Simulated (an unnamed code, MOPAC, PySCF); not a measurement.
Ligand series L-Cu-X. Gas-phase values, no solvent. One relaxed conformer stands for each flexible species; it need not be the lowest. Multiplicities are imposed; where one is given, others were not computed.

Quantity: electronic energy of isomers of CH2CuNO relative to [Cu(H2O)(CN)], in kJ/mol. Semi-empirical values (MOPAC) are differences of heats of formation.

Level 1: frozen-core CCSD(T)/def2-TZVPP // TPSS-D3(BJ)/def2-SVP (unnamed code)
Level 2: B3LYP/LANL2DZ // TPSS-D3(BJ)/def2-SVP (PySCF)
Level 3: HF/def2-TZVPP // TPSS-D3(BJ)/def2-SVP (unnamed code)
Level 4: PM6 // TPSS-D3(BJ)/def2-SVP (MOPAC)

| species | level 1 | level 2 | level 3 | level 4 |
|---|---|---|---|---|
| [Cu(CNH)(OH)] | 71.2 | 38.28 | 130.0 | 102.9 |
